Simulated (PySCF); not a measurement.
H7OSi2, charge +1, singlet, at a GFN2-xTB geometry.

Here is a job for PySCF.
```python
from pyscf import gto, scf, mcscf, mrpt
import numpy

mol = gto.M(
    atom='''
Si    1.57288575   -0.32579569    0.43265279
O     0.04521968   -0.20025416   -0.51935978
Si   -1.59661289    0.44593327   -0.13984867
H     2.51489982   -0.40795502   -0.67323607
H     1.51034454    0.92656287    1.16395535
H     1.34242473   -1.54162888    1.19660031
H     0.08148558   -0.67474299   -1.35911441
H    -2.19321398   -0.67183102    0.57399229
H    -2.05764275    0.68474124   -1.49910401
H    -1.22787558    1.60496091    0.65252729
''',
    basis='6-31g*',
    charge=1,
    verbose=4,
)

mf = scf.RHF(mol)
mf.kernel()
mc = mcscf.CASSCF(mf, 4, 2)
mc.fix_spin_(ss=0.0)
mc.kernel()
occ = numpy.linalg.eigvalsh(mc.fcisolver.make_rdm1(mc.ci, mc.ncas, mc.nelecas))[::-1]
ss = mc.fcisolver.spin_square(mc.ci, mc.ncas, mc.nelecas)[0]
print('natural occupations', occ.round(4), ' <S^2>', round(ss, 4))
e2 = mrpt.NEVPT(mc).kernel()
print('E(NEVPT2) = %.10f' % (mc.e_tot + e2))
```

Problem. What does this run give for the SCF-reference Mulliken (on the basis functions themselves) charges in atom order, nuclear repulsion energy, SCF-reference HOMO-LUMO gap, natural occupations of the active orbitals?

Solution. 
```
Property                                                                                                                                                                       Value
--------------------------------------------------------------------------------  --------------------------------------------------------------------------------------------------
SCF-reference Mulliken (on the basis functions themselves) charges in atom order  Si1 0.93, O2 -0.98, Si3 0.93, H4 -0.07, H5 -0.07, H6 -0.07, H7 0.55, H8 -0.07, H9 -0.07, H10 -0.07
nuclear repulsion energy                                                                                                                                                 163.6734 Eh
SCF-reference HOMO-LUMO gap                                                                                                                                                 15.70 eV
natural occupations of the active orbitals                                                                                                                    1.98, 0.02, 0.00, 0.00
```

Problem. Roughly what does it cost on one core?

Solution. roughly 12 core-seconds.
